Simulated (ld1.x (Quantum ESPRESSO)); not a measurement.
## LDA (PZ) TM dataset for Ag, fully relativistic all-electron reference.

The input file (ld1.x (Quantum ESPRESSO) 7.5):

```
&input
   title='Ag', zed=47., rel=2, dft='PZ', iswitch=3,
   config='[Kr] 4d9.5 5s0 5p0', rel_dist='average',
   nld=5, rlderiv=1.70, eminld=-10.0, emaxld=5.0, deld=0.04
 /
 &inputp
   pseudotype=2, tm=.true., lloc=0,
   nlcc=.true.,
   file_pseudopw='Ag.UPF', file_wfcaegen='ae.wfc', file_wfcncgen='nc.wfc', file_beta='beta', file_chi='chi'
 /
3
4P  2  1   6.00   0.00  1.20  1.20  0.0
4D  3  2   9.50   0.00  1.35  1.35  0.0
4S  1  0   2.00   0.00  1.55  1.55  0.0
 &test
   configts(1)='4s2 4p6 4d9.5 5s0 5p0'
 /
```

Command:

```bash
ld1.x < Ag.in > Ag.out
```

Resulting log (shortened: banner, matrices, multipoles, cross overlaps and the repeated all-electron block are left out):

```
Program LD1 v.7.5
     --------------------------- All-electron run ----------------------------

     Ag
     dirac relativistic calculation

     atomic number is 47.00
     dft =PZ   lsd =0 sic =0 latt =0  beta=0.20 tr2=1.0E-14
     Exchange-correlation= PZ
                           (   1   1   0   0   0   0   0)
     mesh =1237 r(mesh) =  99.46963 a.u. xmin = -7.00 dx = 0.01250
     1 Ry =  13.60569312 eV, c = 137.03599908

     n l j   nl                  e(Ry)          e(Ha)          e(eV)
     Spin orbit split results
     1 0 0.5 1S 1( 2.00)     -1859.4720      -929.7360    -25299.4048
     2 0 0.5 2S 1( 2.00)      -274.7313      -137.3656     -3737.9091
     2 1 0.5 2P 1( 2.00)      -255.5381      -127.7690     -3476.7724
     2 1 1.5 2P 1( 4.00)      -242.6711      -121.3356     -3301.7091
     3 0 0.5 3S 1( 2.00)       -51.2472       -25.6236      -697.2538
     3 1 0.5 3P 1( 2.00)       -43.6031       -21.8015      -593.2502
     3 1 1.5 3P 1( 4.00)       -41.3321       -20.6660      -562.3518
     4 0 0.5 4S 1( 2.00)        -8.0992        -4.0496      -110.1957
     4 1 0.5 4P 1( 2.00)        -5.6842        -2.8421       -77.3381
     4 1 1.5 4P 1( 4.00)        -5.3039        -2.6519       -72.1630
     3 2 1.5 3D 1( 4.00)       -27.7458       -13.8729      -377.5008
     3 2 2.5 3D 1( 6.00)       -27.2880       -13.6440      -371.2717
     4 2 1.5 4D 1( 3.80)        -1.6661        -0.8331       -22.6686
     4 2 2.5 4D 1( 5.70)        -1.6222        -0.8111       -22.0718
     5 0 0.5 5S 1( 0.00)        -1.1924        -0.5962       -16.2234
     5 1 0.5 5P 1( 0.00)        -0.7745        -0.3873       -10.5378
     5 1 1.5 5P 1( 0.00)        -0.7459        -0.3730       -10.1487
     Averaged results
     1 0     1S 1( 2.00)     -1859.4720      -929.7360    -25299.4048
     2 0     2S 1( 2.00)      -274.7313      -137.3656     -3737.9091
     2 1     2P 1( 6.00)      -246.9601      -123.4801     -3360.0635
     3 0     3S 1( 2.00)       -51.2472       -25.6236      -697.2538
     3 1     3P 1( 6.00)       -42.0891       -21.0445      -572.6513
     4 0     4S 1( 2.00)        -8.0992        -4.0496      -110.1957
     4 1     4P 1( 6.00)        -5.4307        -2.7153       -73.8880
     3 2     3D 1(10.00)       -27.4711       -13.7355      -373.7633
     4 2     4D 1( 9.50)        -1.6398        -0.8199       -22.3105
     5 0     5S 1( 0.00)        -1.1924        -0.5962       -16.2234
     5 1     5P 1( 0.00)        -0.7554        -0.3777       -10.2784

     final scf error:  4.5E-15 reached in  23 iterations

     Etot =  -10623.375846 Ry,   -5311.687923 Ha, -144538.391694 eV

     Ekin =   11114.953337 Ry,    5557.476668 Ha,  151226.644175 eV
     Encl =  -25723.273419 Ry,  -12861.636710 Ha, -349982.964261 eV
     Eh   =    4273.031106 Ry,    2136.515553 Ha,   58137.549940 eV
     Exc  =    -288.086870 Ry,    -144.043435 Ha,   -3919.621547 eV

     normalization and overlap integrals

     s(1S/1S) =  1.000000  <r> =   0.0311  <r2> =    0.0013  r(max) =   0.0202
     s(2S/2S) =  1.000000  <r> =   0.1347  <r2> =    0.0214  r(max) =   0.1136
     s(2P/2P) =  1.000000  <r> =   0.1142  <r2> =    0.0160  r(max) =   0.0885
     s(2P/2P) =  1.000000  <r> =   0.1192  <r2> =    0.0173  r(max) =   0.0930
     s(3S/3S) =  1.000000  <r> =   0.3690  <r2> =    0.1559  r(max) =   0.3328
     s(3P/3P) =  1.000000  <r> =   0.3605  <r2> =    0.1512  r(max) =   0.3206
     s(3P/3P) =  1.000000  <r> =   0.3714  <r2> =    0.1603  r(max) =   0.3287
     s(4S/4S) =  1.000000  <r> =   0.9105  <r2> =    0.9407  r(max) =   0.8186
     s(4P/4P) =  1.000000  <r> =   0.9766  <r2> =    1.0944  r(max) =   0.8606
     s(4P/4P) =  1.000000  <r> =   1.0084  <r2> =    1.1672  r(max) =   0.8824
     s(3D/3D) =  1.000000  <r> =   0.3440  <r2> =    0.1411  r(max) =   0.2725
     s(3D/3D) =  1.000000  <r> =   0.3475  <r2> =    0.1439  r(max) =   0.2759
     s(4D/4D) =  1.000000  <r> =   1.3365  <r2> =    2.1608  r(max) =   1.0252
     s(4D/4D) =  1.000000  <r> =   1.3556  <r2> =    2.2246  r(max) =   1.0381
     s(5S/5S) =  1.000000  <r> =   2.6215  <r2> =    7.7662  r(max) =   2.2815
     s(5P/5P) =  1.000000  <r> =   3.1939  <r2> =   11.6028  r(max) =   2.7179
     s(5P/5P) =  1.000000  <r> =   3.2880  <r2> =   12.2878  r(max) =   2.7867

     ------------------------ End of All-electron run ------------------------

     --------------------- Generating NC pseudopotential ---------------------

      Generating local pot.: lloc=0, matching radius rcloc =   1.5500

      Computing core charge for nlcc:

       r > 0.59 : true rho core
       r < 0.59 : rho core = a sin(br)/r    a=  45.42  b=   4.57

      Integrated core pseudo-charge :   7.48

     Fully relativistic calculation: |psi|^2

     Wfc 4P LC norm =  0.99961155 SC norm =  0.00038784 missing  0.00000061

     Wfc 4P LC norm =  0.99963229 SC norm =  0.00036495 missing  0.00000276

     Wfc 4D LC norm =  0.99977974 SC norm =  0.00022017 missing  0.00000010

     Wfc 4D LC norm =  0.99978520 SC norm =  0.00020326 missing  0.00001153

      Wfc   4P  rcut= 1.191  Using Troullier-Martins method

      Wfc   4P  rcut= 1.191  Using Troullier-Martins method

      Wfc   4D  rcut= 1.350  Using Troullier-Martins method

      Wfc   4D  rcut= 1.350  Using Troullier-Martins method

     ------------------- End of pseudopotential generation -------------------

     Computing logarithmic derivative in   1.70084
     Computing logarithmic derivative in   1.70084
     Computing the partial wave expansion
       no projector for channel:   0
     R is outside the sphere for l=    1 j= 0.50
     R is outside the sphere for l=    1 j= 1.50
     R is outside the sphere for l=    2 j= 1.50
     R is outside the sphere for l=    2 j= 2.50

     ---------------------- Testing the pseudopotential ----------------------

     Ag
     dirac relativistic calculation

     atomic number is 47.00   valence charge is 19.00
     dft =PZ   lsd =0 sic =0 latt =0  beta=0.20 tr2=1.0E-14
     mesh =1237 r(mesh) =  99.46963 xmin = -7.00 dx = 0.01250

     n l  j  nl             e AE (Ry)       e PS (Ry)    De AE-PS (Ry)
     1 0 0.5 4S   1( 2.00)       -8.09923       -8.09923       -0.00001
     2 1 0.5 4P   1( 2.00)       -5.68425       -5.68426        0.00001
     2 1 1.5 4P   1( 4.00)       -5.30388       -5.30395        0.00008
     3 2 1.5 4D   1( 3.80)       -1.66611       -1.66607       -0.00004
     3 2 2.5 4D   1( 5.70)       -1.62225       -1.62228        0.00003
     2 0 0.5 5S   1( 0.00)       -1.19240       -1.43729        0.24489  !
     3 1 0.5 5P   1( 0.00)       -0.77451       -0.82546        0.05095  !
     3 1 1.5 5P   1( 0.00)       -0.74591       -0.79665        0.05074  !

     eps = 7.8E-15  iter = 15

     Etot =  -10623.375846 Ry,   -5311.687923 Ha, -144538.391694 eV
     Etotps =  -315.488808 Ry,    -157.744404 Ha,   -4292.443902 eV

     Ekin =     105.595783 Ry,      52.797891 Ha,    1436.703813 eV
     Encl =    -590.561138 Ry,    -295.280569 Ha,   -8034.993612 eV
     Ehrt =     236.440165 Ry,     118.220083 Ha,    3216.932329 eV
     Ecxc =     -52.548033 Ry,     -26.274016 Ha,    -714.952405 eV
     (Ecc =     -21.744910 Ry,     -10.872455 Ha,    -295.854570 eV)
     Epseu=     -14.415585 Ry,      -7.207793 Ha,    -196.134027 eV

     ---------------------- End of pseudopotential test ----------------------
```

Generation and configuration tests took about 1.5 s on one core of a shared server CPU.
